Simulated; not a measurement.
Isoelectronic series with 58 electrons, each ion in its NIST ground configuration. All-electron calculation, Dirac Kohn-Sham, PBEsol, spin-unpolarised, spherical densities, point nucleus; open shells fill j = l - 1/2 first. Program: a radial shooting solver on a logarithmic mesh with Libxc functionals. Total energies (hartree) and mean radii <r> (bohr) (* marks an orbital that is empty in some or all of the ions):

| ion | configuration | E (hartree) | 4f7/2* | 4f5/2 | 4d5/2 | 4d3/2 |
|---|---|---|---|---|---|---|
| Ce | [Xe] 4f1 5d1 6s2 | -8861.8321 | 1.112 | 1.100 | 0.7488 | 0.7391 |
| Dy8+ | [Kr] 4d10 4f8 5s2 5p2 | -12146.6375 | 0.7254 | 0.7188 | 0.6075 | 0.5973 |
| W16+ | [Kr] 4d10 4f11 5s1 | -16069.6983 | 0.5291 | 0.5241 | 0.5007 | 0.4908 |
| Pb24+ | [Kr] 4d10 4f12 | -20677.8038 | 0.4184 | 0.4139 | 0.4209 | 0.4113 |
| Th32+ | [Kr] 4d10 4f12 | -26033.7712 | 0.3470 | 0.3426 | 0.3611 | 0.3516 |
| Cf40+ | [Kr] 4d10 4f12 | -32234.8346 | 0.2978 | 0.2935 | 0.3160 | 0.3064 |

Run times: 6 timed runs behind this took 0.12 to 2.8 s of wall time each (median 0.12 s), on one thread of Arm Neoverse V2. The hosts were shared with other jobs, which can slow a run.
